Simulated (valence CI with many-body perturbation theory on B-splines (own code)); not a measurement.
**Pa⁵⁰⁺: E2, M1 decay**

Level of theory: configuration interaction combined with many-body perturbation theory (CI+MBPT): five valence electrons over a frozen Dirac-Fock core [Kr], radial functions for each j: 7 s, 7 p, 8 d, 6 f, 4 g, 1 h, with the one-electron correlation potential Σ1 (screened to all orders), the two-electron term Σ2, the three-electron term Σ3, Breit, model QED; selected single and double excitations, second order for the rest (own B-spline code, finite nucleus).

The last digits are not significant, and no measured levels were compared; by estimate large intervals hold to a few tenths of a per cent, small ones and those within an open d or f shell to about a per cent. The list stops below the first excitations out of the core. Only levels of the ground parity were solved; by the run's estimate the other parity begins above the list, which can be wrong where configurations are misplaced.

Lines 1 to 50 of 120 in falling wavelength, among levels below 1455800 cm⁻¹, chosen from the decays that carry over 1 % of a level's rate. Wavelengths and rates use the calculated energies. Electric multipoles are in the length gauge, E1 and E2 with the static RPA response of the core. S is in atomic units (e²a₀⁴ for E2 and M2, e²a₀⁶ for E3), for M1 in squared Bohr magnetons. Weak lines are less certain than strong ones. Lines between different terms over intervals too small for the method are left out, as are lines whose strength nearly cancels. The highest levels of a list are the least certain.

Levels are named by their leading jj configuration (3d3/2^4 stands for four electrons in 3d with j = 3/2), which in mixed levels can hold well under half, so a name can repeat and another be missing. Letters in brackets count levels of one name in rising energy.

| λ vac (Å) | Upper | Lower | Type | A (s⁻¹) | S (a.u.) |
| --- | --- | --- | --- | --- | --- |
| 9836 | (4d3/2^3 4d5/2^2) J=11/2 | (4d3/2^3 4d5/2^2) J=7/2 [a] | E2 | 2.71e-07 | 2.67e-04 |
| 4897 | (4d3/2^3 4d5/2^2) J=9/2 | (4d3/2^3 4d5/2^2) J=11/2 | M1 | 6.10e+01 | 2.65e+00 |
| 3270 | (4d3/2^3 4d5/2^2) J=9/2 | (4d3/2^3 4d5/2^2) J=7/2 [a] | M1 | 2.38e+02 | 3.08e+00 |
| 2568 | (4d3/2^3 4d5/2^2) J=5/2 [b] | (4d3/2^3 4d5/2^2) J=3/2 [a] | M1 | 3.66e+02 | 1.38e+00 |
| 1785 | (4d3/2^3 4d5/2^2) J=1/2 | (4d3/2^3 4d5/2^2) J=3/2 [a] | M1 | 3.19e+03 | 1.34e+00 |
| 1589 | (4d3/2^3 4d5/2^2) J=7/2 [b] | (4d3/2^3 4d5/2^2) J=7/2 [a] | M1 | 4.37e+02 | 5.20e-01 |
| 1077 | (4d3/2^3 4d5/2^2) J=3/2 [b] | (4d3/2^3 4d5/2^2) J=5/2 [b] | M1 | 1.23e+03 | 2.28e-01 |
| 1060 | (4d3/2^3 4d5/2^2) J=5/2 [b] | (4d3/2^3 4d5/2^2) J=5/2 [a] | M1 | 4.99e+03 | 1.32e+00 |
| 813.7 | (4d3/2^2 4d5/2^3) J=3/2 [c] | (4d3/2^2 4d5/2^3) J=5/2 [c] | M1 | 7.22e+03 | 5.77e-01 |
| 758.7 | (4d3/2^3 4d5/2^2) J=3/2 [b] | (4d3/2^3 4d5/2^2) J=3/2 [a] | M1 | 3.71e+03 | 2.40e-01 |
| 545.5 | (4d3/2^2 4d5/2^3) J=5/2 [d] | (4d3/2^2 4d5/2^3) J=5/2 [b] | M1 | 1.18e+04 | 4.24e-01 |
| 534.3 | (4d3/2^3 4d5/2^2) J=3/2 [b] | (4d3/2^3 4d5/2^2) J=5/2 [a] | M1 | 2.71e+03 | 6.13e-02 |
| 446.4 | (4d3/2^2 4d5/2^3) J=5/2 [d] | (4d3/2^2 4d5/2^3) J=7/2 [a] | M1 | 1.07e+04 | 2.13e-01 |
| 331.5 | (4d3/2^2 4d5/2^3) J=1/2 [a] | (4d3/2^3 4d5/2^2) J=3/2 [b] | M1 | 1.60e+05 | 4.31e-01 |
| 322.2 | (4d3/2^2 4d5/2^3) J=3/2 [a] | (4d3/2^3 4d5/2^2) J=3/2 [b] | M1 | 7.26e+04 | 3.60e-01 |
| 318.8 | (4d3/2^2 4d5/2^3) J=5/2 [b] | (4d3/2^3 4d5/2^2) J=3/2 [b] | M1 | 8.26e+04 | 5.95e-01 |
| 298.5 | (4d3/2 4d5/2^4) J=11/2 | (4d3/2^2 4d5/2^3) J=9/2 [c] | M1 | 2.86e+04 | 3.38e-01 |
| 282.6 | (4d3/2^2 4d5/2^3) J=5/2 [c] | (4d3/2^3 4d5/2^2) J=3/2 [b] | M1 | 4.34e+05 | 2.18e+00 |
| 282.2 | (4d3/2^2 4d5/2^3) J=3/2 [b] | (4d3/2^3 4d5/2^2) J=3/2 [b] | M1 | 8.86e+03 | 2.95e-02 |
| 276.9 | (4d3/2^2 4d5/2^3) J=9/2 [a] | (4d3/2^3 4d5/2^2) J=7/2 [b] | M1 | 1.62e+05 | 1.27e+00 |
| 273.3 | (4d3/2^2 4d5/2^3) J=7/2 [a] | (4d3/2^3 4d5/2^2) J=5/2 [b] | M1 | 2.94e+05 | 1.78e+00 |
| 273.0 | (4d3/2^2 4d5/2^3) J=5/2 [a] | (4d3/2^3 4d5/2^2) J=3/2 [a] | M1 | 8.29e+04 | 3.75e-01 |
| 267.8 | (4d3/2^2 4d5/2^3) J=5/2 [a] | (4d3/2^3 4d5/2^2) J=7/2 [a] | M1 | 2.05e+05 | 8.77e-01 |
| 267.7 | (4d3/2 4d5/2^4) J=3/2 | (4d3/2^2 4d5/2^3) J=1/2 [b] | M1 | 8.21e+04 | 2.33e-01 |
| 265.0 | (4d3/2^2 4d5/2^3) J=1/2 [a] | (4d3/2^3 4d5/2^2) J=1/2 | M1 | 6.07e+05 | 8.37e-01 |
| 263.9 | (4d3/2^3 4d5/2^2) J=5/2 [a] | (4d3/2^4 4d5/2) J=5/2 | M1 | 1.67e+06 | 6.82e+00 |
| 262.8 | (4d3/2^2 4d5/2^3) J=1/2 [b] | (4d3/2^3 4d5/2^2) J=3/2 [b] | M1 | 5.57e+04 | 7.50e-02 |
| 262.3 | (4d3/2^2 4d5/2^3) J=7/2 [a] | (4d3/2^3 4d5/2^2) J=9/2 | M1 | 4.18e+05 | 2.23e+00 |
| 259.0 | (4d3/2^2 4d5/2^3) J=3/2 [a] | (4d3/2^3 4d5/2^2) J=1/2 | M1 | 1.59e+05 | 4.10e-01 |
| 258.2 | (4d3/2^2 4d5/2^3) J=11/2 | (4d3/2^3 4d5/2^2) J=9/2 | M1 | 1.81e+05 | 1.39e+00 |
| 256.6 | (4d3/2^2 4d5/2^3) J=5/2 [b] | (4d3/2^3 4d5/2^2) J=7/2 [b] | M1 | 1.82e+05 | 6.83e-01 |
| 256.4 | (4d3/2 4d5/2^4) J=7/2 [a] | (4d3/2^2 4d5/2^3) J=5/2 [c] | M1 | 3.08e+05 | 1.54e+00 |
| 254.3 | (4d3/2 4d5/2^4) J=5/2 [a] | (4d3/2^2 4d5/2^3) J=3/2 [a] | M1 | 3.62e+05 | 1.32e+00 |
| 254.1 | (4d3/2^2 4d5/2^3) J=9/2 [a] | (4d3/2^3 4d5/2^2) J=9/2 | M1 | 1.63e+04 | 9.92e-02 |
| 253.1 | (4d3/2 4d5/2^4) J=9/2 | (4d3/2^2 4d5/2^3) J=7/2 [c] | M1 | 2.39e+05 | 1.44e+00 |
| 249.8 | (4d3/2 4d5/2^4) J=3/2 | (4d3/2^2 4d5/2^3) J=5/2 [c] | M1 | 3.41e+05 | 7.88e-01 |
| 248.0 | (4d3/2^2 4d5/2^3) J=3/2 [a] | (4d3/2^3 4d5/2^2) J=5/2 [b] | M1 | 5.30e+05 | 1.20e+00 |
| 247.2 | (4d3/2 4d5/2^4) J=7/2 [a] | (4d3/2^2 4d5/2^3) J=9/2 [b] | M1 | 2.75e+05 | 1.23e+00 |
| 246.0 | (4d3/2^2 4d5/2^3) J=5/2 [b] | (4d3/2^3 4d5/2^2) J=5/2 [b] | M1 | 6.17e+05 | 2.04e+00 |
| 245.3 | (4d3/2^2 4d5/2^3) J=11/2 | (4d3/2^3 4d5/2^2) J=11/2 | M1 | 1.07e+06 | 7.03e+00 |
| 242.8 | (4d3/2^2 4d5/2^3) J=7/2 [a] | (4d3/2^3 4d5/2^2) J=7/2 [a] | M1 | 6.73e+05 | 2.86e+00 |
| 242.0 | (4d3/2 4d5/2^4) J=5/2 [b] | (4d3/2^2 4d5/2^3) J=7/2 [c] | M1 | 1.71e+05 | 5.40e-01 |
| 241.6 | (4d3/2^2 4d5/2^3) J=9/2 [a] | (4d3/2^3 4d5/2^2) J=11/2 | M1 | 4.16e+05 | 2.17e+00 |
| 240.8 | (4d3/2 4d5/2^4) J=11/2 | (4d3/2^2 4d5/2^3) J=9/2 [b] | M1 | 2.43e+05 | 1.51e+00 |
| 240.7 | (4d3/2^2 4d5/2^3) J=9/2 [b] | (4d3/2^3 4d5/2^2) J=7/2 [b] | M1 | 1.83e+05 | 9.46e-01 |
| 237.1 | (4d3/2^2 4d5/2^3) J=5/2 [a] | (4d3/2^3 4d5/2^2) J=5/2 [a] | M1 | 2.94e+06 | 8.71e+00 |
| 235.9 | (4d3/2^2 4d5/2^3) J=7/2 [b] | (4d3/2^3 4d5/2^2) J=7/2 [b] | M1 | 2.11e+05 | 8.20e-01 |
| 235.8 | (4d3/2^2 4d5/2^3) J=9/2 [a] | (4d3/2^3 4d5/2^2) J=7/2 [a] | M1 | 6.55e+05 | 3.18e+00 |
| 234.1 | (4d3/2^3 4d5/2^2) J=7/2 [a] | (4d3/2^4 4d5/2) J=5/2 | M1 | 7.63e+05 | 2.90e+00 |
| 232.6 | (4d3/2^2 4d5/2^3) J=5/2 [c] | (4d3/2^3 4d5/2^2) J=7/2 [b] | M1 | 6.37e+05 | 1.78e+00 |

Time and hardware: the calculation behind this took 3.8 min of wall time on one thread of Arm Neoverse V1. The host was shared, so the time is rough.
